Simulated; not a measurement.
What each rung costs, and what it gives

Saddle point of C2H6Cl2OSn, singlet (C₂H₆Cl₂OSn ([CH3][O][Sn]([CH3])([Cl])[Cl]) → CH₂Cl₂Sn ([CH2][Sn]([Cl])[Cl]) + CH₄O ([CH3][OH]) (still joined by a long Sn–O bond); bonds formed: O2–H5; bonds broken: C4–H5; bonds weakened to dative contacts: Sn1–O2), PBE0-D4/def2-TZVP structure:

Sn1  (-0.889, 1.196, 0.232)
O2  (0.830, -0.059, -0.191)
C3  (1.462, -1.046, 0.609)
C4  (-1.392, 0.106, -1.463)
H5  (0.100, -0.378, -0.954)
Cl6  (-1.297, 0.505, 2.414)
Cl7  (0.136, 3.258, 0.462)
H8  (1.984, -0.549, 1.427)
H9  (2.188, -1.588, 0.001)
H10  (0.736, -1.748, 1.027)
H11  (-1.562, 0.773, -2.312)
H12  (-2.297, -0.470, -1.253)
(Å)

Barriers are electronic and count from the start structure reached by relaxing down the imaginary mode.

Computed with an electronic-structure code (basis: as named in each row); correlated methods freeze the cores. Filled d shells of the heavier atoms are correlated. Core potentials replace the inner electrons of the atoms past krypton. The def2 sets are not built for correlating such inner shells, so the correlated values are less sure here. B3LYP uses VWN-RPA correlation. Extrapolation: Hartree–Fock as exp(−7.88 √X), correlation as X^−2.97.

Times are rough, for one single point on 2 threads of a shared host (AMD EPYC 7R13), with one NVIDIA H100 (or a share of it) where marked.

The estimate by CCSD(T) at an estimated basis limit (MP2 extrapolated from triple and quadruple zeta, plus CCSD(T) − MP2 in triple zeta) is 238.2 kJ/mol.

```
      method       basis   time (s)  barrier (kJ/mol)  method less estimate
       SPW92    def2-SVP          2             183.3                 -55.0
      PBE-D4    def2-SVP          2             198.0                 -40.2
     PBE0-D4    def2-SVP          4             220.7                 -17.6
       SPW92  def2-TZVPP          4             192.4                 -45.8
      PBE-D4  def2-TZVPP          6             207.4                 -30.9
     BLYP-D4  def2-TZVPP          6             211.4                 -26.8
    B3LYP-D4  def2-TZVPP         11             228.8                  -9.4
    BHLYP-D4  def2-TZVPP         11             254.2                  16.0
   r2SCAN-D4  def2-TZVPP         12             224.7                 -13.5
CAM-B3LYP-D4  def2-TZVPP         12             242.5                   4.2
     wB97M-V    def2-SVP         14             231.3                  -6.9
     PBE0-D4  def2-TZVPP         15             229.3                  -8.9
  r2SCAN0-D4  def2-TZVPP         17             238.3                   0.1
     CCSD(T)    def2-SVP  18 (H100)             241.2                   2.9
      B2PLYP  def2-TZVPP         22             234.7                  -3.6
    PBE-QIDH  def2-TZVPP         22             243.3                   5.1
         MP2  def2-QZVPP  23 (H100)             234.9                  -3.3
      B97M-V  def2-TZVPP         24             236.6                  -1.6
     wB97X-V  def2-TZVPP         24             251.6                  13.3
     wB97M-V  def2-TZVPP         25             240.8                   2.6
     CCSD(T)  def2-TZVPP  25 (H100)             238.8                   0.5
  RPA on PBE  def2-TZVPP         26             232.6                  -5.7
```

All methods are single points on the PBE0-D4 structures.

No T1 diagnostic of these runs exceeds 0.014. The restricted Hartree–Fock reference is unstable towards an unrestricted one at one or more of these structures.

Labels in which every atom is bracketed show which atoms are joined, not bond orders.
